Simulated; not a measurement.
The numbers below are computed, except where a source is named.
Effect of the nuclear size on the berkelium ion Bk+, [Rn] 5f9 7s1. Level of theory: Dirac Kohn-Sham, BLYP, spin-unpolarised, spherical densities, finite nucleus; open shells fill j = l - 1/2 first; Fermi nuclear charge, rms radius 5.82 fm (a radial shooting solver on a logarithmic mesh with Libxc functionals). The rms radius is varied about that value; shifts are against it.

| rms radius (fm) | total energy shift (eV) | density at nucleus (e/bohr^3) | 1s1/2 shift (meV) | 2s1/2 shift (meV) | 6s1/2 shift (meV) | 6p1/2 shift (meV) | 7s1/2 shift (meV) | 5f7/2 shift (meV) | 7p1/2 (empty) shift (meV) |
|---|---|---|---|---|---|---|---|---|---|
| 5.1175 | -133 | 1.027e+07 | -50700 | -9040 | -30.3 | -0.962 | -2.75 | 3.00 | 0.334 |
| 5.635 | -35.0 | 9.65e+06 | -13300 | -2370 | -7.97 | -0.254 | -0.723 | 0.788 | 0.088 |
| 5.8153 | 0 | 9.456e+06 | 0.000 | 0.000 | 0.000 | 0.000 | 0.000 | 0.000 | 0.000 |
| 6.0247 | 41.2 | 9.243e+06 | 15700 | 2790 | 9.36 | 0.300 | 0.850 | -0.926 | -0.103 |
| 7.0772 | 256 | 8.331e+06 | 97400 | 17300 | 58.1 | 1.88 | 5.27 | -5.75 | -0.637 |

Slopes of the eigenvalues against <r^2> in GHz/fm^2, as finite differences over the two radii next to the reference (eigenvalue slopes, not the field-shift constants of lines): 1s1/2 1540000, 2s1/2 275000, 6s1/2 922, 6p1/2 29.5, 7s1/2 83.7, 5f7/2 -91.2, 7p1/2 (empty) -10.1.

Timing: 5 timed runs behind this took 0.18 to 0.2 s of wall time each (median 0.18 s), on one thread (processor not recorded).
